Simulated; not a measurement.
Two isomers of CH6BNSi: A = `B[SiH2]C=N`, B = `B1CN[SiH2]1`.

Isolated molecules relaxed with PBE0-D4/def2-TZVP; ΔE leaves out vibrations. CCSD(T)/CBS is the MP2 limit (def2-TZVPP, def2-QZVPP) plus CCSD(T) − MP2 in def2-TZVPP, frozen cores. DFT in def2-TZVPP. Each species was taken in one conformer, which may not be the lowest.

**Question.** Which isomer does CCSD(T)/CBS put lower? Give the gap. (Estimate.)

**Answer.** Computed: B, by 77.8 kJ/mol.

**Question.** Give E(B) − E(A) in kJ/mol with CCSD(T)/def2-SVP, ωB97M-V, r2SCAN-D4, B2PLYP, LDA (SPW92), BLYP-D4, MP2/def2-TZVPP. (Best estimate.)

**Answer.** The program gave: CCSD(T)/def2-SVP -63.1, ωB97M-V -84.4, r2SCAN-D4 -79.3, B2PLYP -71.0, LDA (SPW92) -113.2, BLYP-D4 -53.4, MP2/def2-TZVPP -86.1. None reverses the order clearly.

**Question.** Does the order hold for the free energy at 298.15 K (harmonic terms from PBE0-D4)? (Estimate.)

**Answer.** The calculation gave: Yes: G(B) − G(A) = -63.7 kJ/mol, for one conformer each.

Largest T1 diagnostic: 0.014.

From PBE to PBE0 (25 % exact exchange), in def2-TZVPP and without D4, E(B) − E(A) moves by −14.5 kJ/mol. Leaving LDA and LC-ωPBE aside and taking each functional with its dispersion term where it has one, the values, not all of them listed here, spread over 43.0 kJ/mol, from PBE-QIDH to BLYP-D4. LDA lies −38.2 kJ/mol from PBE without D4.

Wall times of runs on species here (10 atoms): BLYP-D4/def2-TZVPP single point (2 runs), 2 to 2.5 s each; PBE0-D4/def2-TZVPP single point (2 runs), 2.6 to 3.1 s each; MP2/def2-QZVPP single point (2 runs), 21 to 23 s each; PBE0-D4/def2-TZVP vibrational analysis (2 runs), 2 to 2.4 min each. They ran on 2 threads of Arm Neoverse V2. The hosts were shared, and the program was a development build.
